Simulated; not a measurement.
The numbers below are computed, except where a source is named.
No61+, configuration [Kr] 4d5. Level of theory: Dirac Kohn-Sham, LB94 model potential, spin-unpolarised, spherical densities, finite nucleus; open shells fill j = l - 1/2 first; Fermi nuclear charge, rms radius 5.9 fm (estimated from 0.836 A^(1/3) + 0.57 fm) (a radial shooting solver on a logarithmic mesh with Libxc functionals).

Unscreened Slater integrals over Kohn-Sham orbitals (hartree). Large and small components are both included. Empty in this configuration: 5s1/2.

\begin{tabular}{lr}
integral & value \\ \hline
F0(4d5/2,4d5/2) & 3.3110 \\
F2(4d5/2,4d5/2) & 1.6732 \\
F4(4d5/2,4d5/2) & 1.1404 \\
F0(4d5/2,4d3/2) & 3.3598 \\
F2(4d5/2,4d3/2) & 1.6905 \\
G2(4d5/2,4d3/2) & 1.6698 \\
G4(4d5/2,4d3/2) & 1.1389 \\
F0(4d5/2,4p3/2) & 3.2699 \\
F2(4d5/2,4p3/2) & 1.6533 \\
G1(4d5/2,4p3/2) & 2.0176 \\
G3(4d5/2,4p3/2) & 1.3019 \\
F0(4d5/2,4p1/2) & 3.4577 \\
G3(4d5/2,4p1/2) & 1.3639 \\
F0(4d5/2,5s1/2) & 2.4321 \\
G2(4d5/2,5s1/2) & 0.30241 \\
F0(4d3/2,4d3/2) & 3.4121 \\
F2(4d3/2,4d3/2) & 1.7139 \\
F0(4d3/2,4p3/2) & 3.3160 \\
F2(4d3/2,4p3/2) & 1.6638 \\
G1(4d3/2,4p3/2) & 1.9820 \\
G3(4d3/2,4p3/2) & 1.2856 \\
F0(4d3/2,4p1/2) & 3.5162 \\
G1(4d3/2,4p1/2) & 2.2313 \\
F0(4d3/2,5s1/2) & 2.4504 \\
G2(4d3/2,5s1/2) & 0.28788 \\
F0(4p3/2,4p3/2) & 3.2426 \\
F2(4p3/2,4p3/2) & 1.6672 \\
F0(4p3/2,4p1/2) & 3.4186 \\
G2(4p3/2,4p1/2) & 1.5938 \\
F0(4p3/2,5s1/2) & 2.4203 \\
G1(4p3/2,5s1/2) & 0.27990 \\
F0(4p1/2,4p1/2) & 3.6470 \\
F0(4p1/2,5s1/2) & 2.4901 \\
G1(4p1/2,5s1/2) & 0.26042 \\
F0(5s1/2,5s1/2) & 2.0753 \\
\end{tabular}

The calculation behind this needed 0.12 s of wall time on one thread (processor not recorded).
